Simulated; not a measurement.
The structure below was handed to an optimiser as a first guess. [H5Si2]+, multiplicity 1.

```xyz
7

Si     1.2999    -0.1301    -0.0002
Si    -1.1392     0.1459     0.0047
H      2.2587     0.9247    -0.0309
H      2.0744    -1.3948     0.0580
H     -1.5745    -0.3474     1.3062
H     -1.3316     1.5344    -0.2082
H     -1.5877    -0.7327    -1.1296
```
Charge +1, spin multiplicity 1.

Calculation: r2SCANh/def2-TZVP, unrestricted.

After 22 energy evaluations the energy has fallen by 3.17 kcal/mol and the intended bonds are there. The end point (Cs): minimum.

Final geometry:
```xyz
7

Si     1.2463    -0.1283    -0.0147
Si    -1.0892     0.1294    -0.0571
H      2.1860     0.9532     0.3418
H      1.9353    -1.4145    -0.2402
H     -1.3454    -0.1944     1.3691
H     -1.3381     1.5400    -0.4011
H     -1.5950    -0.8853    -0.9977
```

No other multiplicity that converged ends lower. At the end point <S²> = 0.00. Bonds are judged by distance (1.2 times the sum of covalent radii, 1.32 for bridging hydrogen, 1.5 where pieces are held stiffly; atoms across a flat four-ring of two O, N, S or halogen bridges, and doubly bridged s-block atoms, are not joined).
